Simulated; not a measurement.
Born–Oppenheimer molecular dynamics of Cl$_{2}$FGeH (5 atoms, charge 0, multiplicity 1). It goes on from the last frame of an earlier run, with new velocities.

Computed with an electronic-structure code, RKS revPBE/def2-SVP.

```
ensemble                      : NVE (velocity Verlet)
time step                     : 0.5 fs
steps asked                   : 100
starting velocities drawn for : 500 K
masses                        : H 3.016 u
seed                          : 240902
```

Frames 2.5 fs apart, positions in Å, forces in eV/Å.

Velocities at 20.0 fs (Å/ps):

```
Ge 1.20 -0.35 -1.15
F -3.01 2.94 2.40
H 6.17 0.55 -2.85
Cl -0.50 0.85 1.70
Cl -0.86 -1.76 -0.39
```

```xyz
5
Properties=species:S:1:pos:R:3:forces:R:3 time_fs=20.0 energy_less_start_eV=0.138 T=143
Ge 0.075 0.053 -0.019 -2.62 -1.36 -0.48
F -0.030 -0.122 1.710 0.07 0.30 0.27
H 1.483 0.041 -0.441 1.34 0.06 -0.40
Cl -1.097 1.713 -0.782 0.30 0.01 0.26
Cl -1.123 -1.755 -0.736 0.91 1.00 0.35
5
Properties=species:S:1:pos:R:3:forces:R:3 time_fs=22.5 energy_less_start_eV=0.109 T=219
Ge 0.077 0.051 -0.022 -2.15 -1.36 -0.40
F -0.037 -0.114 1.716 0.11 0.30 0.01
H 1.510 0.043 -0.451 0.79 0.05 -0.23
Cl -1.098 1.716 -0.777 0.32 -0.01 0.25
Cl -1.124 -1.759 -0.737 0.93 1.02 0.36
5
Properties=species:S:1:pos:R:3:forces:R:3 time_fs=25.0 energy_less_start_eV=0.086 T=279
Ge 0.077 0.049 -0.025 -1.42 -1.32 -0.37
F -0.044 -0.105 1.723 0.15 0.29 -0.23
H 1.553 0.045 -0.467 0.01 0.04 0.01
Cl -1.099 1.718 -0.772 0.33 -0.03 0.24
Cl -1.124 -1.761 -0.737 0.93 1.02 0.35
5
Properties=species:S:1:pos:R:3:forces:R:3 time_fs=27.5 energy_less_start_eV=0.092 T=264
Ge 0.076 0.045 -0.029 -0.78 -1.24 -0.33
F -0.051 -0.096 1.728 0.18 0.28 -0.45
H 1.597 0.049 -0.481 -0.65 0.02 0.21
Cl -1.099 1.720 -0.767 0.33 -0.04 0.22
Cl -1.122 -1.761 -0.737 0.91 0.98 0.34
5
Properties=species:S:1:pos:R:3:forces:R:3 time_fs=30.0 energy_less_start_eV=0.108 T=223
Ge 0.075 0.040 -0.033 -0.36 -1.12 -0.23
F -0.057 -0.085 1.733 0.20 0.26 -0.62
H 1.628 0.053 -0.492 -1.05 0.00 0.33
Cl -1.098 1.722 -0.761 0.33 -0.05 0.20
Cl -1.119 -1.759 -0.735 0.88 0.92 0.32
5
Properties=species:S:1:pos:R:3:forces:R:3 time_fs=32.5 energy_less_start_eV=0.105 T=230
Ge 0.073 0.035 -0.037 -0.19 -0.97 -0.09
F -0.062 -0.074 1.735 0.22 0.22 -0.74
H 1.638 0.058 -0.497 -1.18 -0.02 0.37
Cl -1.097 1.724 -0.755 0.32 -0.06 0.18
Cl -1.114 -1.756 -0.734 0.82 0.83 0.29
5
Properties=species:S:1:pos:R:3:forces:R:3 time_fs=35.0 energy_less_start_eV=0.072 T=315
Ge 0.070 0.028 -0.042 -0.25 -0.78 0.09
F -0.067 -0.062 1.735 0.23 0.18 -0.81
H 1.625 0.061 -0.494 -1.05 -0.05 0.32
Cl -1.095 1.725 -0.749 0.32 -0.08 0.15
Cl -1.108 -1.752 -0.732 0.75 0.72 0.24
5
Properties=species:S:1:pos:R:3:forces:R:3 time_fs=37.5 energy_less_start_eV=0.021 T=445
Ge 0.068 0.021 -0.046 -0.55 -0.56 0.30
F -0.071 -0.049 1.732 0.24 0.14 -0.82
H 1.592 0.064 -0.484 -0.66 -0.06 0.20
Cl -1.093 1.727 -0.743 0.31 -0.09 0.13
Cl -1.100 -1.746 -0.729 0.66 0.58 0.19
5
Properties=species:S:1:pos:R:3:forces:R:3 time_fs=40.0 energy_less_start_eV=-0.015 T=537
Ge 0.065 0.014 -0.050 -1.07 -0.32 0.53
F -0.074 -0.036 1.727 0.23 0.09 -0.76
H 1.546 0.066 -0.471 0.01 -0.06 0.00
Cl -1.090 1.728 -0.736 0.30 -0.11 0.10
Cl -1.092 -1.739 -0.726 0.54 0.40 0.13
5
Properties=species:S:1:pos:R:3:forces:R:3 time_fs=42.5 energy_less_start_eV=-0.014 T=536
Ge 0.061 0.006 -0.053 -1.68 -0.07 0.74
F -0.077 -0.022 1.719 0.21 0.04 -0.63
H 1.500 0.066 -0.459 0.79 -0.05 -0.24
Cl -1.086 1.730 -0.729 0.28 -0.11 0.07
Cl -1.082 -1.732 -0.723 0.40 0.19 0.05
5
Properties=species:S:1:pos:R:3:forces:R:3 time_fs=45.0 energy_less_start_eV=0.004 T=489
Ge 0.056 -0.002 -0.056 -2.01 0.21 0.84
F -0.079 -0.009 1.710 0.19 -0.01 -0.44
H 1.470 0.066 -0.450 1.35 -0.04 -0.40
Cl -1.082 1.731 -0.722 0.24 -0.10 0.04
Cl -1.072 -1.724 -0.720 0.23 -0.06 -0.04
5
Properties=species:S:1:pos:R:3:forces:R:3 time_fs=47.5 energy_less_start_eV=-0.001 T=503
Ge 0.050 -0.010 -0.058 -1.70 0.52 0.73
F -0.080 0.005 1.699 0.16 -0.05 -0.19
H 1.465 0.064 -0.450 1.31 -0.05 -0.40
Cl -1.078 1.732 -0.714 0.20 -0.07 0.00
Cl -1.062 -1.716 -0.717 0.03 -0.35 -0.14
```

Of the whole run (50 fs, mean temperature of the second half 397 K): The conserved energy stayed within 0.041 meV per atom of its start (net change -0.001 meV per atom), so the integration is sound. A run of 0.05 ps of so small a system gives no equilibrium averages.

Time of the run: 3.3 min on 1 thread of Arm Neoverse V2 (shared host), peak memory 0.12 GiB.
